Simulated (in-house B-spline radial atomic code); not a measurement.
## The astatine ion At⁵⁺: [Xe] (4f5/2)5 (4f7/2)8 5d10 6s2 (9f7/2)1 (an excited or competing configuration)

Level of theory: Dirac-Hartree-Fock, average of the jj configuration, Fermi nucleus of rms radius 5.53912 fm; calculated with a radial B-spline atomic code at the basis-set limit.

Z_r = [3n² - l(l+1)]/(2<r>); Z_e = n√(-2ε); the last column is Slater's effective charge. Values are occupation-weighted means over j. An effective charge above Z reflects the relativistic contraction of the inner shells.

```json
{"shell": "1s", "electrons": "2", "ε (eV)": "-96476", "<r> (bohr)": "0.01529", "Z_r": "98.11", "Z_e": "84.21", "Slater": "84.70"}
{"shell": "2s", "electrons": "2", "ε (eV)": "-17722", "<r> (bohr)": "0.06356", "Z_r": "94.39", "Z_e": "72.18", "Slater": "80.85"}
{"shell": "2p", "electrons": "6", "ε (eV)": "-15280", "<r> (bohr)": "0.05821", "Z_r": "85.90", "Z_e": "67.02", "Slater": "80.85"}
{"shell": "3s", "electrons": "2", "ε (eV)": "-4471.8", "<r> (bohr)": "0.1651", "Z_r": "81.79", "Z_e": "54.39", "Slater": "73.75"}
{"shell": "3p", "electrons": "6", "ε (eV)": "-3757.6", "<r> (bohr)": "0.1671", "Z_r": "74.82", "Z_e": "49.86", "Slater": "73.75"}
{"shell": "3d", "electrons": "10", "ε (eV)": "-2973.2", "<r> (bohr)": "0.1529", "Z_r": "68.67", "Z_e": "44.35", "Slater": "63.85"}
{"shell": "4s", "electrons": "2", "ε (eV)": "-1162.8", "<r> (bohr)": "0.3619", "Z_r": "66.32", "Z_e": "36.98", "Slater": "57.25"}
{"shell": "4p", "electrons": "6", "ε (eV)": "-920.98", "<r> (bohr)": "0.3843", "Z_r": "59.85", "Z_e": "32.91", "Slater": "57.25"}
{"shell": "4d", "electrons": "10", "ε (eV)": "-625.01", "<r> (bohr)": "0.4029", "Z_r": "52.13", "Z_e": "27.11", "Slater": "45.85"}
{"shell": "4f", "electrons": "13", "ε (eV)": "-312.38", "<r> (bohr)": "0.4111", "Z_r": "43.78", "Z_e": "19.17", "Slater": "34.80"}
{"shell": "5s", "electrons": "2", "ε (eV)": "-291.24", "<r> (bohr)": "0.7851", "Z_r": "47.77", "Z_e": "23.13", "Slater": "28.20"}
{"shell": "5p", "electrons": "6", "ε (eV)": "-216.41", "<r> (bohr)": "0.8786", "Z_r": "41.54", "Z_e": "19.94", "Slater": "28.20"}
{"shell": "5d", "electrons": "10", "ε (eV)": "-122.7", "<r> (bohr)": "1.06", "Z_r": "32.55", "Z_e": "15.01", "Slater": "14.85"}
{"shell": "6s", "electrons": "2", "ε (eV)": "-85.061", "<r> (bohr)": "1.725", "Z_r": "31.31", "Z_e": "15.00", "Slater": "10.35"}
{"shell": "9f", "electrons": "1", "ε (eV)": "-8.5139", "<r> (bohr)": "13.4", "Z_r": "8.62", "Z_e": "7.12", "Slater": "6.00"}
```

The least bound orbital is 9f7/2 at -8.514 eV, and it is also the most diffuse (<r> = 13.4 bohr). The part-filled 4f shell lies below the filled 6s shell in orbital energy.

For the 1s electron the small component carries 10.6 % of the norm, the zero-frequency Breit interaction raises the level by 388.3 eV, self-energy by 255.9 eV, and vacuum polarisation lowers it by 57.18 eV.

Run time: the run behind this took 1.5 s of wall time on one thread (processor not recorded).
